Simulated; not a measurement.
The numbers below are computed, except where a source is named.
Q: The mean radii <r> (bohr) of the occupied orbitals of an atom or ion are listed with their occupations. Code: a radial shooting solver on a logarithmic mesh with Libxc functionals. Model: scalar-relativistic Kohn-Sham, SCAN, spin-polarised, spherical densities, finite nucleus; meta-GGA in the generalised Kohn-Sham scheme; Fermi nuclear charge, rms radius of each element as measured or else 0.836 A^(1/3) + 0.57 fm.

| orbital | occ. | <r> |
|---|---|---|
| 1s up | 1 | 0.01239 |
| 1s down | 1 | 0.01239 |
| 2s up | 1 | 0.05187 |
| 2s down | 1 | 0.05187 |
| 2p up | 3 | 0.04921 |
| 2p down | 3 | 0.04921 |
| 3s up | 1 | 0.1320 |
| 3s down | 1 | 0.1320 |
| 3p up | 3 | 0.1366 |
| 3p down | 3 | 0.1366 |
| 3d up | 5 | 0.1240 |
| 3d down | 5 | 0.1240 |
| 4s up | 1 | 0.2605 |
| 4s down | 1 | 0.2603 |
| 4p up | 1 | 0.2734 |

Name the element and its charge. Open shells, if any, are filled with parallel spins first.

A: Z = 98, californium, charge +67: Cf67+ in [Ar] 3d10 4s2 4p1. The 1s radius gives Z: for a bare nucleus <r> = (2 gamma + 1)/(2Z) with gamma = sqrt(1 - (Z/c)^2), 0.01223 bohr for Z = 98, and screening makes it slightly larger (0.01239 here). The occupations add up to 31, and the charge is Z minus that.

Time and hardware: the calculation behind this took 0.3 s of wall time on one thread (processor not recorded).
